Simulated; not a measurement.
Results of a calculation; reference values are marked as such.
Kinetic energies: the exact non-interacting value of the Kohn-Sham orbitals and orbital-free approximations, as 100 (|E| - |E exact|)/|E exact|, negative where the magnitude is too small. Species: Cd2+ [Kr] 4d10; N4+ [He] 2s1. Code: a radial shooting solver on a logarithmic mesh with Libxc functionals. Model: non-relativistic Kohn-Sham, PBE, spin-polarised, spherical densities, point nucleus. Every spin shell is full or empty, so the densities are truly spherical. Functionals are evaluated on that one density, not self-consistently.

functional,Cd2+,N4+
exact (hartree),5463.91,48.2656
Thomas-Fermi,-5.35,-9.93
von Weizsacker,-57.88,-5.86
TF + vW/9,-0.67,+0.53
TF + vW/5,+3.07,+8.90
LC94,+0.08,+0.34
APBEK,+0.13,+0.29
Perdew 92,-0.66,+0.55
LKT,+19.51,+55.62
PG1,+15.34,+48.32
DePristo-Kress,-0.08,-0.11
Ernzerhof,-0.38,+3.32

Timing: of two timed runs behind this, the shorter took 0.1 s of wall time and the longer 0.18 s, on one thread (processor not recorded).
